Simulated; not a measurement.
Input (CAM-B3LYP/def2-TZVPD):

Input:
```yaml
crystal:
  periodic: [false, false, false]
  atoms:
    - {symbol: La, position_ang: [-0.04099896, 0.07777298, 0.19243406]}
    - {symbol: F, position_ang: [-1.71585733, -1.26542807, -0.34519080]}
    - {symbol: F, position_ang: [0.10086369, 1.79595987, -1.19540200]}
    - {symbol: F, position_ang: [1.87465371, -1.02309400, 0.32184375]}
basis:
  gaussian:
    orbitals: def2-TZVPD
hamiltonian:
  xc: {name: CAM-B3LYP}
total_charge: -1
magnetization: {spin_polarized: true, initial_magnetization: 1}
output: {forces: true}
```

Output:

```
WARN dft: RAYON_NUM_THREADS=1 ignored (pool sized by the plan → 1); use --threads N
Functional definition: CAM-B3LYP
integrals: 0.08 GiB planned
945 factors; their error is unknown
integrals: 0.12 GiB planned
285 factors; integrals over basis functions are off by at most 7.1e-5 eV
mean field: 0.98 GiB planned
mean field evaluation 1: about -9017.7501 eV, gradient 1.4e1 eV
mean field evaluation 2: about -9017.0563 eV, gradient 2.6e1 eV
mean field evaluation 4: about -9019.0299 eV, gradient 4.9e-1 eV
mean field evaluation 8: about -9019.0749 eV, gradient 6.8e-2 eV
mean field evaluation 16: about -9019.0751 eV, gradient 1.2e-4 eV
mean field -9019.07507186 eV, -331.4448955422 hartree, gradient 3.7e-5 eV, S^2 0.750241; 0 other end points of the search recorded, 0 dependent functions left out
the calculation of the forces begins
reference -9019.07519576 eV, -331.4449000955 hartree; 20, 19 occupied and 143, 144 virtual orbitals, 945 factors
Total energy: -9019.07519576 eV, -331.4449000955 hartree
Atom 0 at    -0.040999     0.077773     0.192434 Å, force    -0.002377     0.004547     0.011227 eV/Å
Atom 1 at    -1.715857    -1.265428    -0.345191 Å, force     0.034292     0.018950    -0.004881 eV/Å
Atom 2 at     0.100864     1.795960    -1.195402 Å, force     0.000508    -0.037917     0.010911 eV/Å
Atom 3 at     1.874654    -1.023094     0.321844 Å, force    -0.032423     0.014420    -0.017257 eV/Å
Dipole moment:     0.071123    -0.134927    -0.333846 e Å
```
